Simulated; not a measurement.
Born–Oppenheimer molecular dynamics of CH10AlNO2 (15 atoms, charge 0, multiplicity 1). It starts from a rough guess of a transition structure, not a stationary point.

All numbers below come from an electronic-structure code, UKS PBE-D4/STO-3G.

- ensemble: NVE (velocity Verlet)
- time step: 0.5 fs
- steps asked: 150
- starting velocities drawn for: 100 K
- seed: 967585

Frames 1 fs apart, positions in Å, forces in eV/Å.

Velocities at 45 fs (Å/ps):

```
Al 9.17 2.25 3.08
H -92.07 12.85 -41.30
C -7.59 -9.76 11.82
N 3.73 -8.49 -6.52
H -23.38 10.07 -36.04
O -3.87 13.68 -6.35
H -29.04 -15.28 33.35
O 3.53 1.03 -0.98
H -7.92 -4.10 7.76
H -17.41 -14.16 12.78
H -11.97 2.16 10.52
H -19.84 12.63 -29.81
H -5.92 -11.17 9.75
H -5.18 -13.02 30.20
H 11.17 -39.52 -13.41
```

```xyz
15
Properties=species:S:1:pos:R:3:forces:R:3 time_fs=45 energy_less_start_eV=-1.527 T=1001
Al -0.107 -0.563 -0.121 -1.06 0.54 -0.36
H 1.199 0.026 0.340 1.58 0.01 0.74
C -1.143 -1.041 1.408 -1.80 -0.08 0.03
N 0.057 -1.620 -1.568 0.26 -0.44 -0.34
H 0.260 1.818 -0.510 -0.68 -0.31 0.39
O -0.654 1.110 -0.840 0.78 0.41 3.45
H 1.434 1.114 0.365 0.40 -0.11 0.38
O 1.376 2.158 0.069 0.28 -0.81 -3.45
H -1.433 -0.178 2.071 0.38 -0.59 -0.45
H -2.128 -1.425 0.993 0.73 0.18 0.65
H -0.748 -1.849 2.065 0.01 0.35 -0.31
H 0.160 -2.641 -1.262 -0.05 0.34 -0.16
H 1.027 -1.424 -1.973 -0.18 -0.23 -0.04
H -0.547 1.130 -1.806 0.18 -0.37 -2.94
H 1.215 2.669 0.885 -0.84 1.12 2.42
15
Properties=species:S:1:pos:R:3:forces:R:3 time_fs=46 energy_less_start_eV=-1.142 T=777
Al -0.098 -0.561 -0.118 -3.01 -0.54 -0.90
H 1.117 0.040 0.303 3.22 0.53 1.42
C -1.151 -1.051 1.419 -1.85 0.27 -0.59
N 0.061 -1.629 -1.574 -0.34 0.95 -0.09
H 0.233 1.827 -0.544 -0.29 -0.30 0.71
O -0.658 1.124 -0.845 0.44 0.19 4.52
H 1.407 1.099 0.399 0.37 0.88 -0.32
O 1.380 2.158 0.067 0.45 -2.24 -3.88
H -1.439 -0.185 2.076 0.36 -0.54 -0.40
H -2.142 -1.438 1.009 0.89 0.25 0.66
H -0.760 -1.846 2.074 0.19 0.01 -0.05
H 0.140 -2.628 -1.292 0.02 -0.82 0.19
H 1.021 -1.436 -1.964 0.36 -0.14 -0.32
H -0.551 1.115 -1.792 0.26 -0.40 -4.27
H 1.222 2.636 0.885 -1.07 1.90 3.34
15
Properties=species:S:1:pos:R:3:forces:R:3 time_fs=47 energy_less_start_eV=-0.963 T=670
Al -0.090 -0.559 -0.115 -4.52 -1.59 -1.28
H 1.065 0.058 0.279 4.41 0.95 1.90
C -1.161 -1.061 1.431 -1.53 0.52 -1.17
N 0.064 -1.636 -1.581 -0.78 2.10 0.16
H 0.204 1.832 -0.571 0.22 -0.15 0.91
O -0.661 1.138 -0.847 0.13 -0.18 2.72
H 1.383 1.093 0.431 0.44 1.45 -0.85
O 1.384 2.158 0.063 0.18 -1.90 -2.14
H -1.441 -0.197 2.078 0.27 -0.29 -0.22
H -2.147 -1.449 1.032 0.73 0.20 0.52
H -0.770 -1.842 2.083 0.38 -0.31 0.19
H 0.120 -2.623 -1.321 0.03 -1.73 0.46
H 1.018 -1.449 -1.958 0.80 -0.08 -0.53
H -0.553 1.097 -1.818 0.10 -0.36 -2.70
H 1.219 2.621 0.915 -0.85 1.37 2.04
15
Properties=species:S:1:pos:R:3:forces:R:3 time_fs=48 energy_less_start_eV=-0.951 T=661
Al -0.084 -0.557 -0.113 -4.82 -2.04 -1.26
H 1.054 0.085 0.274 4.38 0.75 1.95
C -1.172 -1.070 1.441 -0.83 0.59 -1.54
N 0.067 -1.643 -1.587 -0.87 2.40 0.40
H 0.178 1.837 -0.589 0.80 0.12 1.00
O -0.665 1.152 -0.848 -0.21 -0.85 -0.17
H 1.364 1.100 0.454 0.58 1.56 -1.14
O 1.387 2.156 0.057 -0.33 -0.59 0.43
H -1.442 -0.211 2.078 0.14 0.09 0.06
H -2.145 -1.458 1.058 0.27 0.03 0.26
H -0.776 -1.841 2.093 0.49 -0.46 0.29
H 0.101 -2.634 -1.345 0.01 -1.75 0.48
H 1.023 -1.464 -1.956 0.91 -0.09 -0.57
H -0.553 1.075 -1.868 -0.12 -0.12 0.08
H 1.208 2.618 0.965 -0.38 0.36 -0.27
15
Properties=species:S:1:pos:R:3:forces:R:3 time_fs=49 energy_less_start_eV=-0.934 T=651
Al -0.079 -0.557 -0.111 -3.95 -1.74 -0.84
H 1.085 0.119 0.286 3.16 -0.18 1.58
C -1.184 -1.079 1.450 0.15 0.50 -1.61
N 0.070 -1.648 -1.594 -0.61 1.81 0.57
H 0.158 1.842 -0.598 1.29 0.37 0.96
O -0.668 1.165 -0.849 -0.52 -1.61 -2.20
H 1.350 1.122 0.467 0.73 1.20 -1.17
O 1.391 2.154 0.052 -0.79 0.89 2.25
H -1.440 -0.225 2.078 0.01 0.47 0.32
H -2.141 -1.467 1.088 -0.37 -0.21 -0.05
H -0.778 -1.845 2.107 0.48 -0.38 0.21
H 0.081 -2.661 -1.364 0.01 -0.84 0.31
H 1.036 -1.479 -1.960 0.63 -0.19 -0.42
H -0.555 1.052 -1.918 -0.23 0.21 2.12
H 1.193 2.619 1.012 0.02 -0.31 -2.05
15
Properties=species:S:1:pos:R:3:forces:R:3 time_fs=50 energy_less_start_eV=-0.882 T=620
Al -0.076 -0.556 -0.110 -2.64 -1.07 -0.28
H 1.145 0.151 0.314 1.54 -1.33 1.07
C -1.196 -1.087 1.458 1.12 0.36 -1.42
N 0.072 -1.651 -1.600 -0.16 0.88 0.61
H 0.151 1.851 -0.598 1.48 0.43 0.81
O -0.672 1.177 -0.852 -0.59 -2.13 -2.97
H 1.343 1.155 0.468 0.83 0.33 -0.95
O 1.395 2.152 0.048 -1.12 2.38 2.92
H -1.439 -0.234 2.082 -0.08 0.67 0.47
H -2.141 -1.478 1.117 -0.94 -0.42 -0.33
H -0.775 -1.852 2.122 0.37 -0.12 -0.02
H 0.062 -2.696 -1.381 0.06 0.40 0.12
H 1.055 -1.496 -1.969 0.09 -0.31 -0.16
H -0.560 1.031 -1.949 -0.23 0.49 3.04
H 1.178 2.618 1.040 0.27 -0.54 -2.93
15
Properties=species:S:1:pos:R:3:forces:R:3 time_fs=51 energy_less_start_eV=-0.863 T=610
Al -0.074 -0.556 -0.108 -1.52 -0.46 0.18
H 1.221 0.171 0.353 0.19 -2.13 0.63
C -1.206 -1.095 1.465 1.67 0.29 -1.11
N 0.074 -1.654 -1.605 0.28 0.12 0.54
H 0.158 1.864 -0.590 1.30 0.23 0.56
O -0.676 1.188 -0.856 -0.34 -2.29 -2.68
H 1.344 1.191 0.461 0.87 -1.03 -0.54
O 1.397 2.152 0.045 -1.31 3.77 2.61
H -1.439 -0.237 2.090 -0.09 0.61 0.42
H -2.149 -1.493 1.143 -1.15 -0.48 -0.43
H -0.768 -1.861 2.137 0.20 0.18 -0.30
H 0.043 -2.727 -1.397 0.12 1.36 0.00
H 1.075 -1.516 -1.978 -0.46 -0.38 0.11
H -0.566 1.014 -1.950 -0.14 0.66 3.04
H 1.165 2.611 1.040 0.36 -0.44 -3.04
15
Properties=species:S:1:pos:R:3:forces:R:3 time_fs=52 energy_less_start_eV=-0.946 T=659
Al -0.072 -0.557 -0.107 -0.80 -0.05 0.47
H 1.298 0.171 0.397 -0.73 -2.36 0.29
C -1.216 -1.103 1.471 1.63 0.30 -0.85
N 0.076 -1.657 -1.610 0.58 -0.23 0.45
H 0.178 1.879 -0.577 0.86 -0.13 0.25
O -0.680 1.198 -0.861 0.14 -2.12 -1.43
H 1.354 1.217 0.448 0.91 -2.42 -0.12
O 1.399 2.154 0.044 -1.35 4.56 1.54
H -1.439 -0.235 2.101 -0.06 0.30 0.20
H -2.168 -1.512 1.165 -0.83 -0.33 -0.35
H -0.760 -1.867 2.149 0.04 0.40 -0.51
H 0.025 -2.745 -1.412 0.17 1.82 0.00
H 1.091 -1.540 -1.987 -0.84 -0.36 0.30
H -0.573 1.004 -1.924 0.02 0.67 2.14
H 1.156 2.600 1.012 0.27 -0.04 -2.38
15
Properties=species:S:1:pos:R:3:forces:R:3 time_fs=53 energy_less_start_eV=-1.074 T=733
Al -0.071 -0.557 -0.105 -0.48 0.15 0.57
H 1.369 0.148 0.444 -1.29 -2.09 0.02
C -1.224 -1.110 1.476 1.16 0.38 -0.71
N 0.078 -1.660 -1.615 0.69 -0.13 0.42
H 0.205 1.893 -0.561 0.37 -0.48 -0.04
O -0.685 1.206 -0.868 0.60 -1.72 0.85
H 1.372 1.221 0.434 0.98 -2.96 0.04
O 1.400 2.159 0.044 -1.16 3.94 -0.15
H -1.440 -0.229 2.115 -0.02 -0.11 -0.09
H -2.195 -1.534 1.184 -0.16 -0.01 -0.17
H -0.752 -1.870 2.156 -0.07 0.48 -0.59
H 0.009 -2.747 -1.427 0.15 1.74 0.09
H 1.099 -1.567 -1.993 -0.95 -0.27 0.37
H -0.581 1.000 -1.877 0.25 0.42 0.20
H 1.150 2.590 0.962 -0.08 0.67 -0.80
15
Properties=species:S:1:pos:R:3:forces:R:3 time_fs=54 energy_less_start_eV=-1.064 T=727
Al -0.070 -0.557 -0.103 -0.47 0.20 0.51
H 1.428 0.105 0.491 -1.57 -1.51 -0.23
C -1.231 -1.117 1.480 0.56 0.52 -0.71
N 0.081 -1.663 -1.620 0.60 0.44 0.48
H 0.236 1.902 -0.546 -0.01 -0.69 -0.26
O -0.688 1.214 -0.874 0.90 -1.18 3.79
H 1.399 1.197 0.420 1.00 -2.25 -0.09
O 1.401 2.166 0.044 -0.62 1.70 -2.25
H -1.441 -0.225 2.128 0.02 -0.47 -0.35
H -2.223 -1.556 1.201 0.55 0.32 0.00
H -0.744 -1.868 2.158 -0.09 0.41 -0.55
H -0.006 -2.732 -1.442 0.05 1.12 0.24
H 1.098 -1.596 -1.995 -0.77 -0.12 0.31
H -0.586 1.000 -1.829 0.54 -0.08 -2.46
H 1.142 2.585 0.904 -0.70 1.60 1.56
15
Properties=species:S:1:pos:R:3:forces:R:3 time_fs=55 energy_less_start_eV=-0.945 T=660
Al -0.069 -0.558 -0.101 -0.66 0.15 0.34
H 1.472 0.048 0.536 -1.64 -0.81 -0.47
C -1.237 -1.124 1.484 0.12 0.71 -0.83
N 0.085 -1.666 -1.624 0.35 1.42 0.63
H 0.267 1.905 -0.533 -0.25 -0.74 -0.38
O -0.692 1.220 -0.877 1.09 -0.88 5.66
H 1.436 1.151 0.406 0.84 -0.91 -0.17
O 1.401 2.174 0.043 0.05 -0.82 -3.73
H -1.442 -0.225 2.137 0.02 -0.66 -0.50
H -2.247 -1.576 1.218 1.05 0.55 0.09
H -0.736 -1.863 2.154 -0.03 0.22 -0.39
H -0.020 -2.706 -1.454 -0.14 0.05 0.45
H 1.090 -1.627 -1.995 -0.31 0.05 0.13
H -0.585 0.999 -1.804 0.74 -0.49 -4.15
H 1.128 2.596 0.862 -1.23 2.15 3.34
15
Properties=species:S:1:pos:R:3:forces:R:3 time_fs=56 energy_less_start_eV=-0.985 T=682
Al -0.068 -0.558 -0.099 -0.91 0.05 0.12
H 1.500 -0.016 0.577 -1.57 -0.12 -0.71
C -1.244 -1.130 1.488 -0.05 0.90 -1.04
N 0.088 -1.668 -1.628 0.00 2.48 0.83
H 0.296 1.901 -0.524 -0.40 -0.67 -0.44
O -0.694 1.226 -0.878 1.35 -1.22 4.76
H 1.481 1.097 0.390 0.49 0.24 -0.05
O 1.401 2.182 0.040 0.25 -1.89 -3.11
H -1.443 -0.232 2.142 0.00 -0.65 -0.51
H -2.260 -1.590 1.236 1.25 0.63 0.07
H -0.729 -1.855 2.147 0.08 -0.04 -0.18
H -0.036 -2.681 -1.462 -0.39 -1.10 0.64
H 1.078 -1.657 -1.993 0.29 0.20 -0.10
H -0.578 0.994 -1.817 0.64 -0.32 -3.15
H 1.103 2.627 0.849 -1.04 1.51 2.86
```

Of the whole run (75 fs, mean temperature of the second half 696 K): The conserved energy stayed within 1.3 meV per atom of its start (net change -0.56 meV per atom), so the integration is sound. The kinetic energy rose, since the run started high on the potential surface and went downhill. It ends in pieces (CH8AlNO + H2O), so much of that is their flight and rotation, not heat. A run of 0.075 ps of so small a system gives no equilibrium averages. The orbitals were unrestricted but ended closed-shell. Limits of this set-up: minimal basis.

Run time: 8.5 min on 1 thread of Arm Neoverse V2, on a shared host, peak memory 0.12 GiB.
